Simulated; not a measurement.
The gradient vanishes at this geometry of NH4.

```xyz
5

N      0.0000     0.0000     0.0000
H      1.2583     0.0000     0.0000
H      0.0000     1.0066     0.0000
H     -1.2583     0.0000     0.0000
H      0.0000    -1.0066     0.0000
```
Charge 0, spin multiplicity 2.

### Question
Is this stationary point a minimum or a saddle point for PBE/def2-TZVP, unrestricted? Give the evidence from the Hessian.

### Answer
Saddle of order 3, 1974i, 1680i, 44i cm⁻¹. Vibrational wavenumbers (cm⁻¹): 1974i, 1680i, 44i, 1169, 1313, 1660 (the lowest ones). The lowest imaginary mode moves mainly H2, H4, H3, H5. Stepping along the imaginary modes and relaxing lowers the energy by 57.6 kcal/mol: it ends as a complex of H3N + H (closest contact N1···H2 2.3 Å), SMILES N.[H], and the point group is then C3v (minimum). At the final point <S²> = 0.75. At the end point: Which piece holds the spin is not read from the run.
